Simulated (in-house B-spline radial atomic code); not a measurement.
Settings and results of a run for Bk (an excited or competing configuration). Computed with a radial B-spline atomic code at the basis-set limit: Dirac-Hartree-Fock, average of configuration, Fermi nucleus of rms radius 5.81532 fm.

Command:
```bash
python run_scf.py task.json out
```
Settings (nuclear radius in fm, mass in u):
```
Z                97
configuration    [Rn] 5f9 7s1 10p1
hamiltonian      dirac
method           hf
spin_polarised   False
nucleus          fermi
rms_radius       5.81532
atomic_mass      247.07031
speed_of_light   137.035999084
```

Output (hartree, bohr):
```
 radial grid: 93 intervals, B-splines of order 8, outer radius 245.7 bohr

 iter        energy (Eh)    residual
    1      -32153.246707    2.20e+00
    2      -32171.367120    7.27e-01
    3      -32182.227676    1.69e-01
    4      -32183.209533    5.52e-02
    5      -32183.348017    2.55e-02
    6      -32183.362262    7.18e-03
    7      -32183.363408    2.41e-03
    8      -32183.363762    8.70e-04
    9      -32183.363789    1.10e-04
   10      -32183.363789    7.69e-06
   11      -32183.363789    4.09e-07

 total energy                    -32183.36379
 kinetic                           40551.5711
 electron-nucleus                 -84125.9001
 electron-electron                 11390.9653

 first-order corrections (not in the total)
   Gaunt                            51.0663
   retardation                      -5.3499
   frequency dependence             -1.3011
   self-energy                      42.8223
   Uehling                         -11.6226
   Wichmann-Kroll                    0.6552
   recoil                            0.0395

 orbital      occ     eigenvalue          <r>       <r^2>       <1/r>       <r^4>       r_max    small
 1s1/2      2.000     -4871.4871    0.0126022 0.000224826     135.015 1.47341e-07    0.007362  1.44e-01
 2s1/2      2.000      -936.0630    0.0520071  0.00327961     34.5682 1.94225e-05     0.04469  3.44e-02
 2p1/2      2.000      -903.4041    0.0418299  0.00223575     34.5198 1.09588e-05     0.03144  3.45e-02
 2p3/2      4.000      -719.6017     0.052728  0.00339169     24.2246 2.26848e-05       0.041  2.86e-02
 3s1/2      2.000      -243.7016     0.135647   0.0212324     12.5068 0.000687801      0.1265  1.19e-02
 3p1/2      2.000      -228.8102     0.127129   0.0189949     12.4084 0.000579259      0.1168  1.19e-02
 3p3/2      4.000      -185.4687     0.146582   0.0250183      9.6881 0.000983156      0.1355  1.01e-02
 3d3/2      4.000      -162.3228     0.126188   0.0186971     9.57092 0.000617129      0.1039  9.97e-03
 3d5/2      6.000      -153.8672     0.131849   0.0202854     9.05246  0.00071503      0.1089  9.55e-03
 4s1/2      2.000       -65.8672     0.293449   0.0973305     5.35346   0.0135456      0.2808  4.39e-03
 4p1/2      2.000       -58.9951     0.291044   0.0965239     5.24344   0.0136283      0.2765  4.29e-03
 4p3/2      4.000       -47.2568     0.327524    0.121899     4.33854   0.0216108      0.3116  3.66e-03
 4d3/2      4.000       -36.3842     0.322439    0.119768     4.15643   0.0220013      0.2989  3.43e-03
 4d5/2      6.000       -34.2538      0.33325    0.127696     3.97462   0.0249215       0.309  3.27e-03
 5s1/2      2.000       -15.6653     0.606045    0.410433     2.38251    0.235632      0.5774  1.44e-03
 5p1/2      2.000       -12.8092     0.627034    0.441421      2.2715    0.277814      0.5911  1.34e-03
 5p3/2      4.000        -9.8821     0.703758    0.555794      1.9371    0.441519      0.6611  1.12e-03
 4f5/2      6.000       -19.9174     0.318372    0.117979     3.71467   0.0243137      0.2602  2.91e-03
 4f7/2      8.000       -19.3446     0.323591    0.121722     3.64658   0.0257955      0.2646  2.84e-03
 5d3/2      4.000        -5.5995      0.77853    0.688909     1.71371    0.721318      0.7055  9.07e-04
 5d5/2      6.000        -5.1499     0.806219    0.738654     1.64211    0.830965      0.7288  8.52e-04
 6s1/2      2.000        -2.6003      1.35483     2.05674    0.987809     6.17447       1.229  3.41e-04
 6p1/2      2.000        -1.6790      1.49954     2.53535    0.884226     9.68264        1.33  2.80e-04
 6p3/2      4.000        -1.1843      1.76236     3.51072    0.731115      18.924       1.536  1.99e-04
 5f5/2      3.857        -0.6045      1.18678     1.73398     1.12595     6.70462      0.8884  4.33e-04
 5f7/2      5.143        -0.5481      1.23041     1.87826     1.08977     8.13568      0.9068  4.09e-04
 7s1/2      1.000        -0.3786      3.85107     16.6119    0.321384     410.654       3.359  3.65e-05
 10p1/2     0.333        -0.0187       39.291     1726.37    0.034593 3.93976e+06       41.82  8.48e-07
 10p3/2     0.667        -0.0179      41.2104     1898.65   0.0329448 4.75494e+06       44.03  7.90e-07
```

Cost of the run: 9.7 s on 1 thread of Arm Neoverse V1, with other jobs on the host.

For the Dirac Hamiltonian the kinetic term is c α·p + (β - 1)c².
